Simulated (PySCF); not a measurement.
**A single-point calculation**

RaF2 (singlet). PySCF 2.14.0, RKS PBE0, Ra CRENBL with ECP78, F def2-SVP; non-relativistic Hamiltonian with scalar-relativistic core potentials where named; density fitting; no spin-orbit coupling. The geometry is an unrelaxed template.

```python
mol = gto.M(atom='''
Ra     0.00000     0.00000     0.00000
F      2.20580     0.00000     0.98720
F     -2.20580     0.00000     0.98720''',
    basis={'Ra': 'CRENBL', 'F': 'def2-SVP'},
    ecp={'Ra': 'CRENBL'},
    charge=0, spin=0)
mf = dft.RKS(mol, xc='PBE0')
mf.grids.atom_grid = (50, 194)
mf = mf.density_fit()  # fitting sets: Ra AutoAux, F def2-universal-JKFIT
mf.conv_tol = 1e-08; mf.max_cycle = 55
mf.kernel(dm0)  # dm0: free metal ions and neutral atoms
```

Run from Python with OMP_NUM_THREADS=2; the lines above give its settings. Where DIIS fails, smearing, a level shift and second-order steps follow.
It took 1.1 s on 2 threads of Arm Neoverse V2, with other jobs on the host, peak memory 0.28 GiB.

Task: Where do the frontier levels lie, over both spins?

Result: HOMO -7.15 eV, LUMO -1.80 eV. 

Task: What are the Mulliken charges and spins?

Result: 
| atom | charge (e) | spin (e) |
| --- | --- | --- |
| Ra1 | 1.191 | 0.000 |
| F2 | -0.596 | 0.000 |
| F3 | -0.596 | 0.000 |
